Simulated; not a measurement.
The numbers below are computed, except where a source is named.
Task: The mean radii <r> (bohr) of the occupied orbitals of an atom or ion are listed with their occupations. Level of theory: Dirac Kohn-Sham, PBE, spin-unpolarised, spherical densities, finite nucleus; Fermi nuclear charge, rms radius of each element as measured or else 0.836 A^(1/3) + 0.57 fm (a radial shooting solver on a logarithmic mesh with Libxc functionals).

| orbital | occ. | <r> |
|---|---|---|
| 1s1/2 | 2 | 0.01323 |
| 2s1/2 | 2 | 0.05470 |
| 2p1/2 | 2 | 0.04413 |
| 2p3/2 | 4 | 0.05463 |
| 3s1/2 | 2 | 0.1425 |
| 3p1/2 | 2 | 0.1336 |
| 3p3/2 | 4 | 0.1525 |
| 3d3/2 | 4 | 0.1313 |
| 3d5/2 | 6 | 0.1369 |
| 4s1/2 | 2 | 0.3092 |
| 4p1/2 | 2 | 0.3070 |
| 4p3/2 | 4 | 0.3439 |
| 4d3/2 | 4 | 0.3398 |
| 4d5/2 | 6 | 0.3508 |
| 4f5/2 | 6 | 0.3379 |
| 4f7/2 | 8 | 0.3433 |
| 5s1/2 | 2 | 0.6403 |
| 5p1/2 | 2 | 0.6642 |
| 5p3/2 | 4 | 0.7436 |
| 5d3/2 | 4 | 0.8282 |
| 5d5/2 | 6 | 0.8564 |
| 6s1/2 | 2 | 1.421 |
| 6p1/2 | 2 | 1.593 |
| 6p3/2 | 4 | 1.849 |
| 7s1/2 | 1 | 3.779 |
| 5f5/2 | 2.57143 | 1.388 |
| 5f7/2 | 3.42857 | 1.446 |

Name the element and its charge. Open shells, if any, are shared by 2j + 1.

Result: Z = 94, plutonium, charge +1: Pu+ in [Rn] 5f6 7s1. The 1s radius gives Z: for a bare nucleus <r> = (2 gamma + 1)/(2Z) with gamma = sqrt(1 - (Z/c)^2), 0.01306 bohr for Z = 94, and screening makes it slightly larger (0.01323 here). The occupations add up to 93, and the charge is Z minus that.

Run time: the run behind this took 0.2 s (wall time) on one thread (processor not recorded).
